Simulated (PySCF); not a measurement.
Isomers of C8H8F2.

All values: PBE0/pcSseg-1 (PySCF) at GFN2-xTB geometries, gas phase, one conformer each.

(1) Rank by the highest IAO charge on any atom, highest value first.
A. `[CH3:1][C:2]([F:3])([F:4])[c:5]1[cH:6][cH:7][cH:8][cH:9][cH:10]1` with C1–C2–C5–C6 89° (PhCF2CH3)
B. `C[C@@]12C=C(F)[C@@H](C=C1F)C2`
C. `[F:1][CH:2]([F:3])[C:4]1=[CH:5][C:6]2([CH:7]=[CH:8]1)[CH2:9][CH2:10]2` with F1–C2–C4–C5 -8°

(2) Rank by HOMO energy, highest first.
A. `[CH3:1][C:2]([F:3])([F:4])[c:5]1[cH:6][cH:7][cH:8][cH:9][cH:10]1` with C1–C2–C5–C6 89°
B. `[F:1][CH2:2][C:3]1=[CH:4][C:5]([F:6])=[CH:7][CH2:8][CH:9]=[CH:10]1` with F1–C2–C3–C4 -2°, C3–C4–C5–F6 147°, C5–C7–C8–C9 67°, C7–C8–C9–C10 -69°, C2–C3–C10–C9 -152°
C. `[F:1][CH:2]([F:3])[CH2:4][c:5]1[cH:6][cH:7][cH:8][cH:9][cH:10]1` with F1–C2–C4–C5 68°, C2–C4–C5–C6 92°
D. `[F:1][CH:2]([F:3])[C:4]1=[CH:5][C:6]2([CH:7]=[CH:8]1)[CH2:9][CH2:10]2` with F1–C2–C4–C5 -8°

(3) Rank by LUMO energy, highest first.
A. `[CH3:1][C:2]([F:3])([F:4])[c:5]1[cH:6][cH:7][cH:8][cH:9][cH:10]1` with C1–C2–C5–C6 89° (PhCF2CH3)
B. `[F:1][CH:2]([F:3])[C:4]1=[CH:5][C:6]2([CH:7]=[CH:8]1)[CH2:9][CH2:10]2` with F1–C2–C4–C5 -8°
C. `FC1[C@@]2(C[C@@H](C(=C2)F)C=1)C`
D. `[F:1][CH2:2][C:3]1=[CH:4][C:5]([F:6])=[CH:7][CH2:8][CH:9]=[CH:10]1` with F1–C2–C3–C4 -2°, C3–C4–C5–F6 147°, C5–C7–C8–C9 67°, C7–C8–C9–C10 -69°, C2–C3–C10–C9 -152°

## Answers

(1) A (+0.574 e), C (+0.444 e), B (+0.291 e).

(2) D (-6.59 eV), B (-6.76 eV), C (-7.40 eV), A (-7.60 eV).

(3) C (-0.33 eV), A (-0.59 eV), B (-1.00 eV), D (-1.27 eV).

All values together:

| SMILES | μ (D) | HOMO (eV) | LUMO (eV) | lowest IAO charge (e) | highest IAO charge (e) | lowest Hirshfeld charge (e) | highest Hirshfeld charge (e) |
| --- | --- | --- | --- | --- | --- | --- | --- |
| CC(F)(F)c1ccccc1 | 2.48 | -7.60 | -0.59 | -0.449 (C) | +0.574 (C) | -0.136 (C) | +0.189 (C) |
| FC(F)C1=CC2(C=C1)CC2 | 3.29 | -6.59 | -1.00 | -0.310 (F) | +0.444 (C) | -0.120 (F) | +0.145 (C) |
| C[C@@]12C=C(F)[C@@H](C=C1F)C2 | 1.54 | -6.49 | -0.33 | -0.427 (C) | +0.291 (C) | -0.121 (C) | +0.086 (C) |
| FC(F)Cc1ccccc1 | 2.14 | -7.40 | -0.42 | -0.310 (F) | +0.455 (C) | -0.113 (F) | +0.149 (C) |
| FCC1=CC(F)=CCC=C1 | 3.21 | -6.76 | -1.27 | -0.319 (F) | +0.280 (C) | -0.103 (F) | +0.076 (C) |

Conformers: `[CH3:1][C:2]([F:3])([F:4])[c:5]1[cH:6][cH:7][cH:8][cH:9][cH:10]1` with C1–C2–C5–C6 89°; `[F:1][CH:2]([F:3])[C:4]1=[CH:5][C:6]2([CH:7]=[CH:8]1)[CH2:9][CH2:10]2` with F1–C2–C4–C5 -8°; `[F:1][CH:2]([F:3])[CH2:4][c:5]1[cH:6][cH:7][cH:8][cH:9][cH:10]1` with F1–C2–C4–C5 68°, C2–C4–C5–C6 92°; `[F:1][CH2:2][C:3]1=[CH:4][C:5]([F:6])=[CH:7][CH2:8][CH:9]=[CH:10]1` with F1–C2–C3–C4 -2°, C3–C4–C5–F6 147°, C5–C7–C8–C9 67°, C7–C8–C9–C10 -69°, C2–C3–C10–C9 -152°.

Run times: 5 timed runs behind this (PBE0/pcSseg-1 NMR shielding; inputs of 18 atoms) needed 35 to 76 s of wall time each (median 42 s), on one thread of Arm Neoverse N1 or Intel Xeon Platinum 8488C (where recorded). Some hosts were shared with other jobs.
